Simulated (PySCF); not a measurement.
# Continuum solvent and chemical shifts

Numbering as in the mapped SMILES `[CH3:1][O:2][C@@H:3]1[CH:4]=[CH:5][O:6][CH2:7][C@@H:8]1[F:9]`; H(Xn) means a hydrogen on atom n. Ha(C7) is cis to O2 on the ring; Hb(C7) is trans to O2 on the ring.

GIAO PBE0/pcSseg-1 in PySCF 2.14.0 with density-fitted response routines on one PBE0-D3(BJ)/def2-SVP conformer, non-relativistic, equivalent nuclei averaged. Solvents enter as an IEF-PCM continuum (chloroform with ε = 4.7, dichloromethane with ε = 8.9) around the gas-phase geometry. Shifts are referred to TMS, CFCl3 computed in the same medium.

Gas phase, δ in ppm: C5 154.4, C4 102.3, C8 91.7, C3 71.0, C7 62.9, C1 60.7, F9 -236.2, H(C5) 6.33, H(C4) 4.73, H(C8) 4.54, Ha(C7) 3.94, Hb(C7) 3.83, H(C1) 3.52, H(C3) 3.41. Dipole moment 1.22 D.

**Question.** How does each δ change in the continuum?

**Answer.** 
```json
{"atoms": "C5", "environment": "alkene carbon bearing oxygen", "Δδ, chloroform": "+1.2", "Δδ, dichloromethane": "+1.5"}
{"atoms": "C4", "environment": "β carbon of an enol-ether or enamine type C=C", "Δδ, chloroform": "+0.6", "Δδ, dichloromethane": "+0.8"}
{"atoms": "C8", "environment": "sp3 CH bonded to F", "Δδ, chloroform": "+1.0", "Δδ, dichloromethane": "+1.2"}
{"atoms": "C3", "environment": "allylic sp3 CH bonded to O", "Δδ, chloroform": "+0.1", "Δδ, dichloromethane": "+0.2"}
{"atoms": "C7", "environment": "sp3 CH2 bonded to O", "Δδ, chloroform": "+0.4", "Δδ, dichloromethane": "+0.5"}
{"atoms": "C1", "environment": "methyl carbon bonded to O", "Δδ, chloroform": "+0.7", "Δδ, dichloromethane": "+0.8"}
{"atoms": "F9", "environment": "fluorine on an sp3 carbon", "Δδ, chloroform": "-1.3", "Δδ, dichloromethane": "-1.5"}
{"atoms": "H(C5)", "environment": "hydrogen on an alkene carbon bearing oxygen", "Δδ, chloroform": "+0.15", "Δδ, dichloromethane": "+0.17"}
{"atoms": "H(C4)", "environment": "hydrogen on a β carbon of an enol-ether or enamine type C=C", "Δδ, chloroform": "+0.14", "Δδ, dichloromethane": "+0.17"}
{"atoms": "H(C8)", "environment": "hydrogen on an sp3 CH bonded to F", "Δδ, chloroform": "+0.18", "Δδ, dichloromethane": "+0.21"}
{"atoms": "Ha(C7)", "environment": "hydrogen on an sp3 CH2 bonded to O", "Δδ, chloroform": "-0.06", "Δδ, dichloromethane": "-0.08"}
{"atoms": "Hb(C7)", "environment": "hydrogen on an sp3 CH2 bonded to O", "Δδ, chloroform": "+0.16", "Δδ, dichloromethane": "+0.19"}
{"atoms": "H(C1)", "environment": "hydrogen on a methyl carbon bonded to O", "Δδ, chloroform": "+0.05", "Δδ, dichloromethane": "+0.06"}
{"atoms": "H(C3)", "environment": "hydrogen on an allylic sp3 CH bonded to O", "Δδ, chloroform": "+0.20", "Δδ, dichloromethane": "+0.25"}
```

Changes are relative to the gas phase. The dipole moment becomes 1.53 D in chloroform, 1.62 D in dichloromethane.

**Question.** Which nuclei move most (in ppm), and what does the model miss?

**Answer.** C5 (alkene carbon bearing oxygen, +1.5 ppm) and F9 (fluorine on an sp3 carbon, -1.5 ppm) in dichloromethane. A continuum only polarises the solute; specific hydrogen bonds, the anisotropy of aromatic solvents and changes of geometry or conformer are outside it.

Cost: 3 timed runs behind this (PBE0/pcSseg-1 NMR shielding; inputs of 18 atoms) took 79 s to 1.7 min of wall time each, on one thread of Intel Xeon at 2.5 GHz. The hosts were shared with other jobs.
